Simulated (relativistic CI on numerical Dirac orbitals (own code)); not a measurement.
## Energy levels of Np⁸⁹⁺

Method of calculation: Dirac-Coulomb-Breit CI, separate exchange-only KLI orbitals for each configuration, model QED (radiative potential, 1s self-energy scaled to tabulated hydrogen-like ionisation energies), unscaled Slater integrals (own radial code, finite nucleus).

Configuration list (outside the closed core 1s2): 2s², 2s2p, 2p², 2p3s, 2p3p, 2s3s, 2s3p, 2s3d, 2s4s, 2s4p, 2s4d, 2s4f, 2s5s, 2s5p, 3s², 2s5d, 2s5f, 2s5g, 3s3p, 3p². Levels of other configurations are missing.

```
No.  Configuration  Term  J   E (Ry)    %  Next component (%)  Landé g
  1            2s²    ¹S  0     0.00   99            1 2p² ³P         
  2           2s2p   ³P°  0    19.69  100                             
  3           2s2p   ³P°  1    22.67   68              32 ¹P°    1.255
  4            2p²    ³P  0    53.76   67               32 ¹S         
  5           2s2p   ³P°  2   339.48  100                        1.434
  6           2s2p   ¹P°  1   348.65   68              32 ³P°    1.106
  7            2p²    ³P  1   368.89  100                        1.448
  8            2p²    ¹D  2   370.07   66               34 ³P    1.103
  9            2p²    ³P  2   690.38   66               34 ¹D    1.271
 10            2p²    ¹S  0   697.28   67               33 ³P         
 11           2s3s    ³S  1  1401.73  100                        1.939
 12           2s3s    ¹S  0  1405.61   99                             
 13           2s3p   ³P°  1  1410.35   66              33 ¹P°    1.272
 14           2s3p   ³P°  0  1410.56  100                             
 15           2p3s   ³P°  0  1425.39  100                             
 16           2p3s   ³P°  1  1425.62   66              33 ¹P°    1.273
 17           2p3p    ³D  1  1430.39   74               22 ¹P    0.604
 18           2p3p    ³P  0  1436.63   67               33 ¹S         
 19           2s3p   ³P°  2  1505.40  100                        1.459
 20           2s3p   ¹P°  1  1506.12   67              33 ³P°    1.154
 21           2s3d    ³D  1  1508.46  100                        0.489
 22           2s3d    ³D  2  1508.82   64               36 ¹D    1.065
 23           2p3p    ³D  2  1527.68   49               31 ¹D    1.121
 24           2p3p    ³P  1  1527.96   49               30 ³S    1.487
 25           2s3d    ³D  3  1531.71  100                        1.298
 26           2s3d    ¹D  2  1533.54   61               35 ³D    1.050
 27           2p3s   ³P°  2  1748.58  100                        1.446
 28           2p3s   ¹P°  1  1749.56   67              33 ³P°    1.100
 29           2p3p    ³D  2  1756.08   49               33 ¹D    1.114
 30           2p3p    ³P  1  1756.09   51               29 ³S    1.430
 31           2p3p    ³D  3  1849.52  100                        1.290
 32           2p3p    ¹P  1  1849.64   55               37 ³S    1.296
 33           2p3p    ³P  2  1852.78   66               34 ¹D    1.288
 34           2p3p    ¹S  0  1855.56   67               33 ³P         
 35           2s4s    ³S  1  1875.54  100                        1.948
 36           2s4s    ¹S  0  1877.05   99           1 2p3p ¹S         
 37           2s4p   ³P°  1  1878.87   67              33 ¹P°    1.281
 38           2s4p   ³P°  0  1878.92  100                             
 39           2s4p   ³P°  2  1918.37  100                        1.468
 40           2s4p   ¹P°  1  1918.61   67              33 ³P°    1.169
 41           2s4d    ³D  1  1919.57  100                        0.502
 42           2s4d    ³D  2  1919.72   63               37 ¹D    1.073
 43           2s4d    ³D  3  1929.51  100                        1.308
 44           2s4d    ¹D  2  1930.08   63               37 ³D    1.059
 45           2s4f   ³F°  3  1930.24   58              42 ¹F°    1.022
 46           2s4f   ³F°  2  1930.31  100                        0.664
 47           2s4f   ³F°  4  1934.94  100                        1.227
 48           2s4f   ¹F°  3  1935.08   58              42 ³F°    1.031
 49           2s5s    ³S  1  2087.78  100                        1.952
 50           2s5s    ¹S  0  2088.42  100                             
 51           2s5p   ³P°  1  2089.42   67              33 ¹P°    1.284
 52           2s5p   ³P°  0  2089.45  100                             
 53           2s5p   ³P°  2  2109.38  100                        1.472
 54           2s5p   ¹P°  1  2109.49   67              33 ³P°    1.176
 55           2s5d    ³D  1  2109.98  100                        0.509
 56           2s5d    ³D  2  2110.05   63               37 ¹D    1.076
 57           2s5d    ³D  3  2115.08  100                        1.312
 58           2s5d    ¹D  2  2115.35   63               37 ³D    1.066
 59           2s5f   ³F°  3  2115.44   58              42 ¹F°    1.027
 60           2s5f   ³F°  2  2115.47  100                        0.670
 61           2s5f   ³F°  4  2117.85  100                        1.232
 62           2s5g    ³G  4  2117.91   56               44 ¹G    1.009
 63           2s5f   ¹F°  3  2117.94   58              42 ³F°    1.036
 64           2s5g    ³G  3  2117.94  100                        0.751
 65           2s5g    ³G  5  2119.34  100                        1.184
 66           2s5g    ¹G  4  2119.37   56               44 ³G    1.022
```

Energies count from the lowest computed level; ° marks odd parity.

The mean weight of the leading LS term, summed over parents, in these 66 levels is 80 %, and that of the leading jj configuration (from the same eigenvectors) 100 %, so the LS labels are nominal.

At this charge energies of transitions that change n are usually good to better than 1 %, and those within a shell (Δn = 0) to a few per cent.

LS names give the leading component of a level, which can be under half, so a name can repeat, a term be missing and a line seem to break the LS rules.

Time and hardware: the run behind this needed 1.4 s (wall time) on one thread (processor not recorded).
